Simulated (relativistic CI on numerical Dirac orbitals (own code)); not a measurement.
**Calculated levels, U³³⁺**

These numbers are calculated, not measured: Dirac-Coulomb-Breit CI, KLI orbitals optimised for each configuration, model QED (radiative potential, 1s self-energy scaled to tabulated hydrogen-like ionisation energies), unscaled Slater integrals (own radial code, finite nucleus).

Configuration list (outside the closed core [Ar] 3d10): 4s2 4p6 4d10 4f13, 4s2 4p6 4d10 4f12 5s, 4s2 4p6 4d9 4f14, 4s2 4p6 4d10 4f11 5s2, 4s2 4p6 4d10 4f12 5p, 4s2 4p6 4d10 4f11 5s 5p, 4s2 4p5 4d10 4f14, 4s2 4p6 4d10 4f12 5d, 4s2 4p6 4d10 4f11 5p2, 4s2 4p6 4d10 4f11 5s 5d, 4s2 4p6 4d9 4f12 5s2, 4s 4p6 4d10 4f14, 4s2 4p6 4d10 4f12 6s, 4s2 4p6 4d9 4f13 5p, 4s2 4p6 4d8 4f14 5s, 4s2 4p6 4d10 4f12 5g. Levels of other configurations are missing.

The lowest level is 4s2 4p6 4d10 4f13 2F°_7/2, with 100 % of that term; Hund's rules for 4s2 4p6 4d10 4f13 give 2F° with J = 7/2, in agreement.

```
No.      Configuration  Term     J  E (cm⁻¹)    %  Landé g         jj configuration (%)
  1  4s2 4p6 4d10 4f13   2F°   7/2         0  100    1.138                4f7/2^7 (100)
  2  4s2 4p6 4d10 4f13   2F°   5/2     92471  100    0.851        4f5/2^5 4f7/2^8 (100)
  3        4f12(3H) 5s    4H  13/2   1373430   96    1.220              4f7/2^6 5s (96)
  4        4f12(3H) 5s    2H  11/2   1386064   59    1.093              4f7/2^6 5s (96)
  5        4f12(3F) 5s    4F   9/2   1388782   64    1.243             4f7/2^6 5s (100)
  6        4f12(1G) 5s    2G   7/2   1396681   39    1.032              4f7/2^6 5s (99)
  7        4f12(1D) 5s    2D   5/2   1435376   51    1.230              4f7/2^6 5s (95)
  8        4f12(1D) 5s    2D   3/2   1436036   52    0.775              4f7/2^6 5s (92)
  9        4f12(3H) 5s    4H   9/2   1466687   76    0.969      4f5/2^5 4f7/2^7 5s (99)
 10        4f12(3H) 5s    4H  11/2   1467578   63    1.112      4f5/2^5 4f7/2^7 5s (99)
 11        4f12(3F) 5s    4F   7/2   1478981   61    1.054      4f5/2^5 4f7/2^7 5s (99)
 12        4f12(1G) 5s    2G   9/2   1483594   38    1.106     4f5/2^5 4f7/2^7 5s (100)
 13        4f12(3F) 5s    4F   5/2   1487748   63    0.980      4f5/2^5 4f7/2^7 5s (98)
 14        4f12(3F) 5s    2F   7/2   1489875   58    1.066      4f5/2^5 4f7/2^7 5s (98)
 15        4f12(3P) 5s    4P   1/2   1504749   57    2.206              4f7/2^6 5s (91)
 16        4f12(3P) 5s    4P   5/2   1525451   55    1.283      4f5/2^5 4f7/2^7 5s (93)
 17        4f12(3F) 5s    4F   3/2   1527768   41    1.050      4f5/2^5 4f7/2^7 5s (83)
 18        4f12(1I) 5s    2I  13/2   1540532   96    1.078      4f5/2^5 4f7/2^7 5s (96)
 19        4f12(1I) 5s    2I  11/2   1541064   95    0.926      4f5/2^5 4f7/2^7 5s (97)
 20        4f12(3P) 5s    4P   3/2   1552097   67    1.567      4f5/2^5 4f7/2^7 5s (97)
 21        4f12(3P) 5s    2P   1/2   1561987   75    1.159      4f5/2^5 4f7/2^7 5s (98)
 22        4f12(3H) 5s    4H   7/2   1564261   61    0.762      4f5/2^4 4f7/2^8 5s (98)
 23        4f12(3H) 5s    2H   9/2   1572051   48    0.986      4f5/2^4 4f7/2^8 5s (99)
 24        4f12(1D) 5s    2D   5/2   1610563   48    1.173      4f5/2^4 4f7/2^8 5s (94)
 25        4f12(1D) 5s    2D   3/2   1611176   47    0.854      4f5/2^4 4f7/2^8 5s (87)
 26        4f12(1S) 5s    2S   1/2   1709025   69    1.960      4f5/2^4 4f7/2^8 5s (93)
 27        4f12(3H) 5p   4G°  11/2   1937777   59    1.197           4f7/2^6 5p1/2 (97)
 28        4f12(3H) 5p   2I°  13/2   1944258   44    1.115           4f7/2^6 5p1/2 (97)
 29        4f12(1G) 5p   2F°   7/2   1952871   32    1.191          4f7/2^6 5p1/2 (100)
 30        4f12(3F) 5p   2G°   9/2   1957241   35    1.086          4f7/2^6 5p1/2 (100)
 31        4f12(1D) 5p   2D°   3/2   1998655   40    1.066           4f7/2^6 5p1/2 (95)
 32        4f12(1D) 5p   2F°   5/2   2000816   46    0.940           4f7/2^6 5p1/2 (95)
 33        4f12(3H) 5p   4I°  11/2   2029345   53    0.992  4f5/2^5 4f7/2^7 5p1/2 (100)
 34        4f12(3H) 5p   4G°   9/2   2031461   33    1.045  4f5/2^5 4f7/2^7 5p1/2 (100)
 35        4f12(3F) 5p   4G°   7/2   2043235   31    1.026   4f5/2^5 4f7/2^7 5p1/2 (99)
 36        4f12(1G) 5p   2H°   9/2   2048156   33    1.001   4f5/2^5 4f7/2^7 5p1/2 (99)
 37        4f12(3F) 5p   4F°   5/2   2050003   40    1.125   4f5/2^5 4f7/2^7 5p1/2 (99)
 38        4f12(3F) 5p   2F°   7/2   2056324   31    1.060  4f5/2^5 4f7/2^7 5p1/2 (100)
 39        4f12(1S) 5p   2P°   1/2   2072483   46    0.664           4f7/2^6 5p1/2 (92)
 40        4f12(3P) 5p   4P°   3/2   2089210   27    1.210   4f5/2^5 4f7/2^7 5p1/2 (89)
 41        4f12(3F) 5p   4G°   5/2   2094108   28    1.052   4f5/2^5 4f7/2^7 5p1/2 (87)
 42        4f12(1I) 5p   2K°  13/2   2101821   72    0.971   4f5/2^5 4f7/2^7 5p1/2 (97)
 43        4f12(1I) 5p   2H°  11/2   2107302   63    1.036   4f5/2^5 4f7/2^7 5p1/2 (97)
 44        4f12(3P) 5p   4P°   1/2   2113937   54    1.804  4f5/2^5 4f7/2^7 5p1/2 (100)
 45        4f12(3P) 5p   4D°   3/2   2125392   48    1.244   4f5/2^5 4f7/2^7 5p1/2 (99)
 46        4f12(3H) 5p   4I°   9/2   2127256   47    0.849   4f5/2^4 4f7/2^8 5p1/2 (99)
 47        4f12(3H) 5p   2G°   7/2   2143033   41    0.899   4f5/2^4 4f7/2^8 5p1/2 (99)
 48        4f12(1D) 5p   2F°   5/2   2174972   44    0.945   4f5/2^4 4f7/2^8 5p1/2 (91)
 49        4f12(1D) 5p   2D°   3/2   2182883   38    1.053   4f5/2^4 4f7/2^8 5p1/2 (93)
 50        4f12(1S) 5p   2P°   1/2   2281737   77    0.662   4f5/2^4 4f7/2^8 5p1/2 (92)
 51        4f12(3H) 5p   4I°  15/2   2556786   96    1.190           4f7/2^6 5p3/2 (97)
 52        4f12(3F) 5p   4G°  11/2   2568413   47    1.170           4f7/2^6 5p3/2 (97)
 53        4f12(3H) 5p   2G°   9/2   2568700   62    1.121           4f7/2^6 5p3/2 (96)
 54        4f12(3H) 5p   4H°  13/2   2581254   67    1.175           4f7/2^6 5p3/2 (97)
 55        4f12(1G) 5p   2G°   9/2   2581715   45    1.173           4f7/2^6 5p3/2 (99)
 56        4f12(3F) 5p   2F°   7/2   2585099   48    1.147           4f7/2^6 5p3/2 (99)
 57        4f12(1G) 5p   2F°   5/2   2589111   42    1.017           4f7/2^6 5p3/2 (98)
 58        4f12(3F) 5p   4G°  11/2   2592926   46    1.165           4f7/2^6 5p3/2 (97)
 59        4f12(1D) 5p   2D°   5/2   2620511   48    1.139           4f7/2^6 5p3/2 (94)
 60        4f12(1D) 5p   2P°   3/2   2628357   40    1.108           4f7/2^6 5p3/2 (91)
 61        4f12(1D) 5p   2F°   7/2   2638148   48    1.143           4f7/2^6 5p3/2 (88)
 62        4f12(1D) 5p   2P°   1/2   2645034   54    0.614           4f7/2^6 5p3/2 (91)
 63        4f12(3H) 5p   4G°   7/2   2647311   56    1.001   4f5/2^5 4f7/2^7 5p3/2 (96)
 64        4f12(3H) 5p   4I°  13/2   2649558   69    1.099  4f5/2^5 4f7/2^7 5p3/2 (100)
 65        4f12(3H) 5p   4G°   9/2   2656982   39    1.056   4f5/2^5 4f7/2^7 5p3/2 (98)
 66        4f12(3H) 5p   4H°  11/2   2667722   40    1.100   4f5/2^5 4f7/2^7 5p3/2 (99)
 67        4f12(3H) 5p   2I°  11/2   2672026   37    1.074   4f5/2^5 4f7/2^7 5p3/2 (99)
 68        4f12(3H) 5p   4G°   5/2   2672161   37    0.940   4f5/2^5 4f7/2^7 5p3/2 (92)
 69        4f12(3F) 5p   4D°   5/2   2675059   38    1.088   4f5/2^5 4f7/2^7 5p3/2 (98)
 70        4f12(1G) 5p   2G°   7/2   2675185   35    1.054   4f5/2^5 4f7/2^7 5p3/2 (96)
```

Energies count from the lowest computed level; ° marks odd parity. Percentages are summed over parent terms; the parents shown are those of the largest component, closed shells are left out there. Filled j subshells are mostly left out of the jj labels.

The mean weight of the leading LS term, summed over parents, in these 70 levels is 53 %, and that of the leading jj configuration (from the same eigenvectors) 96 %, so the LS labels are nominal.

At this charge energies of transitions that change n are usually good to better than 1 %, and those within a shell (Δn = 0) to a few per cent. Terms inside the open d or f shell come out too wide with unscaled integrals, by 10 to 20 % near the neutral atom and by less at high charge.

LS names give the leading component of a level, which can be under half, so a name can repeat, a term be missing and a line seem to break the LS rules.

Run time: the run behind this took 2 s of wall time on one thread (processor not recorded).
